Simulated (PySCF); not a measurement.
Isomers of C5H3F3S2, one GFN2-xTB conformer each. Single-point energies are computed at PBE0/pcSseg-1 (PySCF, gas phase, no added dispersion term), electronic only.

Task: Rank them by PBE0/pcSseg-1 energy, lowest first (kcal/mol).
A. `[F:1][C:2]([F:3])([F:4])[c:5]1[cH:6][cH:7][c:8]([SH:9])[s:10]1` with C7–C8–S9–H 180°
B. `[F:1][C:2]([F:3])([F:4])[S:5][c:6]1[cH:7][cH:8][s:9][cH:10]1` with C2–S5–C6–C7 -91°

Result: A (0.0), B (4.5).

As drawn, the lower has an S–H bond, which the higher lacks. GFN2-xTB itself gives, in the same order: 0.0, 7.5. Both levels put the same isomer lowest.

Task: Which frontier levels, dipoles and rotational constants go with these structures?

Result: 
```tsv
SMILES	HOMO (eV, PBE0/pcSseg-1)	LUMO (eV)	dipole (D)	A, B, C (MHz)
FC(F)(F)c1ccc(S)s1	-6.74	-1.36	2.45	2664, 525.2, 474.8
FC(F)(F)Sc1ccsc1	-7.51	-1.10	2.08	2268, 581.1, 571.5
```

Task: As an exercise, what shares would exp(−E/RT) give at 1000 K from these electronic energies alone (no entropy, no degeneracies)?

Result: RT = 1.987 kcal/mol: FC(F)(F)c1ccc(S)s1 90.6 %, FC(F)(F)Sc1ccsc1 9.4 %.

Time and hardware: of two timed runs behind this (PBE0/pcSseg-1 NMR shielding; inputs of 13 atoms), the shorter needed 54 s of wall time and the longer 63 s, on one thread of Arm Neoverse N1 (where recorded). Some hosts were shared with other jobs, which can slow a run.
